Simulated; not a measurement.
All-electron atom: Po LV in [Ar] 3d10 4s2 (the NIST ground configuration). All-electron calculation, Dirac Kohn-Sham, Slater X-alpha with alpha = 0.94, spin-unpolarised, spherical densities, point nucleus. Program: a radial shooting solver on a logarithmic mesh with Libxc functionals.

Spin-orbit splittings of the eigenvalues, e(l+1/2) - e(l-1/2), with zeta = 2 splitting/(2l+1) and mean radii in bohr:

shell  occ.  splitting (eV)  zeta (eV)  <r> j=l-1/2  <r> j=l+1/2
2p        6            2490       1660      0.05262      0.06174
3p        6           588.0      392.0       0.1546       0.1699
3d       10           127.0      50.79       0.1467       0.1513

Timing: the run behind this took 0.06 s (wall time) on one thread (processor not recorded).
